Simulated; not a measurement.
Q: These are the eigenvalues of the occupied orbitals of an atom or ion with whole-number occupations (eV). Method: Dirac Kohn-Sham, BP86, spin-unpolarised, spherical densities, finite nucleus; Fermi nuclear charge, rms radius of each element as measured or else 0.836 A^(1/3) + 0.57 fm; computed with a radial shooting solver on a logarithmic mesh with Libxc functionals.

1s1/2: -145784.3
2s1/2: -28249.04
2p1/2: -27377.44
2p3/2: -21217.27
3s1/2: -7339.000
3p1/2: -6929.015
3p3/2: -5475.438
3d3/2: -4829.458
3d5/2: -4552.404
4s1/2: -1969.663
4p1/2: -1777.269
4p3/2: -1380.958
4d3/2: -1077.256
4d5/2: -1007.312
4f5/2: -607.1769
4f7/2: -587.6318
5s1/2: -458.0425
5p1/2: -377.8308
5p3/2: -274.3253
5d3/2: -156.9225
5d5/2: -141.6795
6s1/2: -68.3634
6p1/2: -44.5036
6p3/2: -28.9771
5f5/2: -13.4456
5f7/2: -11.3041
7s1/2: -9.8580

Which element is it, and in what charge state? The configuration may be excited. Open shells, if any, fill j = l - 1/2 first.

A: Z = 101, mendelevium, charge +1: Md+ in [Rn] 5f13 7s1. The list shows which subshells hold electrons but not how many an open one holds; the 1s level, -5357.5 hartree, gives Z - s = 103.5 by -(Z - s)^2/2, which with screening and relativity narrows Z to a few neighbours, and the depths of the outer levels then fix element, charge and occupations together.

The calculation behind this needed 0.3 s on one thread (processor not recorded).
